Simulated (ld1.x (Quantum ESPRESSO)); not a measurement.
Pseudopotential generation for Pt (Z = 78): ultrasoft, LDA (PZ), scalar-relativistic.

platinum, ultrasoft, made with ld1.x (Quantum ESPRESSO) 7.5 (LDA (PZ), scalar-relativistic). Core [Kr] 4d10 4f14 5s2, reference 5p6 5d8.5 6s0 6p0 (charge +1.5). Waves: 6s (bound, empty): rcut 1.45, rcutus 1.80 bohr; 6s channel at -0.55 Ry: rcut 1.45, rcutus 1.80 bohr; 5p (bound): rcut 1.45, rcutus 1.80 bohr; 6p (bound, empty): rcut 1.45, rcutus 1.80 bohr; 5d (bound): rcut 2.10, rcutus 2.30 bohr; 5d channel at -0.8 Ry: rcut 2.10, rcutus 2.30 bohr. Local part: all-electron potential smoothed inside 1.80 bohr (lloc = -2). Core correction: none. Augmentation charge: built from norm-conserving waves at rcut, not smoothed further.

All-electron outer shells of the reference configuration (LDA (PZ), scalar-relativistic, ld1.x):

```csv
shell,level (eV),outermost node (bohr),outermost maximum (bohr)
4f,-84.96,–,0.38
5p,-70.69,0.53,0.98
5d,-20.20,0.57,1.26
6s,-17.77,1.14,2.24
6p,-10.54,1.34,2.87
```

What the tests gave:

```json
{
  "Configuration tests": "test run stopped at test 7 of 9 (negative rho), 2 before it not solved; not counted: 5p6 5d9 6s1 6p0 (solver errors, printed error -3.6 eV); 5p6 5d8 6s1 6p0 (solver errors, printed error -4.1 eV)",
  "Lowest eigenvalue of the overlap operator": "-0.41 (s channel); it is negative, so in a basis up to 400 Ry S is not positive definite and the file is unfit for use"
}
```

A Bessel basis up to 400 Ry misses an occupied level by 0.67 Ry, so cutoffs and ghosts were not judged. Its overlap operator is not positive definite in a basis up to 400 Ry (lowest eigenvalue s -0.41), so the file is unfit for use: the generalised eigenproblem breaks down once the basis is large enough, and its test numbers describe a broken file.

Generation and tests took about 3 s on one core of a shared server CPU.
